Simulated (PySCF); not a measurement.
Stepwise substitution at one centre (Si CH3-C2H5). Gas-phase values, no solvent. One relaxed conformer stands for each flexible species; it need not be the lowest. Strings in code marks are SMILES.

The S1 excitation (TDA) from two functionals at the same geometries (B3LYP-D3(BJ)/def2-SVP), both in PySCF: PBE-D3(BJ)/def2-TZVP and B3LYP-D3(BJ)/def2-TZVP. B3LYP has the VWN-RPA correlation part, as in Gaussian. Excitations are Tamm–Dancoff values on a coarser integration grid. The basis has no diffuse functions, so Rydberg states are missing or too high.

```csv
species,B3LYP-D3(BJ)/def2-TZVP (eV)
1 of 4 CH3 replaced by C2H5 (`CC[Si](C)(C)C` (C–C–Si–C torsion 60°)),7.26
2 of 4 CH3 replaced by C2H5,7.13
3 of 4 CH3 replaced by C2H5 (`CC[Si](C)(CC)CC`),7.17
4 of 4 CH3 replaced by C2H5 (`CC[Si](CC)(CC)CC`),7.06
```

Problem. What does PBE-D3(BJ)/def2-TZVP give for each?

Solution. 
- 1 of 4 CH3 replaced by C2H5 (`CC[Si](C)(C)C` (C–C–Si–C torsion 60°)): 6.66
- 2 of 4 CH3 replaced by C2H5: 6.50
- 3 of 4 CH3 replaced by C2H5 (`CC[Si](C)(CC)CC`): 6.52
- 4 of 4 CH3 replaced by C2H5 (`CC[Si](CC)(CC)CC`): 6.38
Over these rows, drawn at random from the members with no instability flagged (it was tested for open shells, ions and some series alone), PBE minus B3LYP-D3(BJ): mean -0.64 eV, from -0.69 eV to -0.61 eV.
